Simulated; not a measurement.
PBE against PBE0 for CH6F2Si2 (SMILES C[SiH2][SiH](F)F), multiplicity 1. Each level is taken at its own relaxed geometries (where no basis is named, def2-TZVP; DFT functionals carry a dispersion term only where D3 is named).

The structure compared is the lowest at PBE0 among those that both levels reach and that pass the checks made (modes over 15 cm⁻¹, clear bonding, no singlet with degenerate open orbitals and, where defined, T1 under 0.022 for singlets or 0.03 for open shells and <S²> within 0.1 of the pure value). Its geometry at PBE0:

```xyz
11

C     -0.3529     0.4898     1.6373
Si     0.5992    -0.5276     0.3841
Si    -0.0972    -0.0821    -1.8100
F     -1.6584    -0.3868    -1.9526
F      0.0895     1.4711    -2.1306
H     -1.4215     0.2730     1.5800
H     -0.2107     1.5572     1.4575
H     -0.0112     0.2641     2.6498
H      0.4134    -1.9870     0.6205
H      2.0595    -0.2399     0.4529
H      0.5900    -0.8320    -2.8891
```
Charge 0, spin multiplicity 1.

| quantity | PBE | PBE0 | PBE − PBE0 |
|---|---|---|---|
| C[SiH2][SiH](F)F (C1) above C[SiH2][SiH](F)F (Cs) [another conformation, C–Si–Si–F torsions 58/175° against 58°] (kcal/mol) | 0.3 | 0.3 | 0.0 |
| mean C–H bond (Å) | 1.099 | 1.092 | +0.007 |
| mean C–Si bond (Å) | 1.886 | 1.874 | +0.012 |
| mean F–Si bond (Å) | 1.617 | 1.597 | +0.020 |
| mean Si–H bond (Å) | 1.497 | 1.488 | +0.010 |
| mean Si–Si bond (Å) | 2.354 | 2.345 | +0.009 |
| highest mode (cm⁻¹) | 3067 | 3147 | -80 |
| harmonic zero-point energy (kcal/mol) | 41.84 | 43.19 | -1.35 |

Energy differences are electronic, without zero-point terms. The ab initio and DFT runs are restricted. Only some starts were tried; other isomers or loose complexes may lie lower. Modes are matched by rank, not by symmetry. 

PBE0 is itself an approximate functional, so these are differences between two approximations. Differences are taken before rounding.
Bonds are judged by distance (1.2 times the sum of covalent radii, 1.32 for bridging hydrogen, 1.5 where pieces are held stiffly; atoms across a flat four-ring of two O, N, S or halogen bridges, and doubly bridged s-block atoms, are not joined).
